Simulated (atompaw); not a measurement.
Pseudopotential generation for nobelium (No): PAW (atompaw), PBE, scalar-relativistic.

No, PAW, made with atompaw 4.2.0.5 (PBE, scalar-relativistic). Core [Xe] 4f14 5d10, reference 5f14 6s2 6p6 7s2 7p0. Waves: 6s (bound); 7s (bound); 6p (bound); 7p (bound, empty); 6d channel at 0.25 Ry; 6d channel at 0.55 Ry; 5f (bound); 5f channel at 2.45 Ry. Local part: troulliermartins scheme with l = 4 at -0.5 Ry, radius 2.35 bohr. Core correction: smooth core density matched at 1.50 bohr. Augmentation charge: besselshape compensation charge, radius 2.45 bohr; PAW radius 2.60 bohr; waves and projectors: bloechl.

Question: Is a potential produced?

Answer: No. atompaw 4.2.0.5 stopped with "atompaw: The overlap operator has at least one negative eigenvalue!": the overlap operator built from these waves and projectors is not positive definite.

Run time: the atompaw run behind this lasted 20 s of wall time on one thread of AMD EPYC 7R43. Command: `atompaw < No.input > No.log`. The host was shared with other jobs.
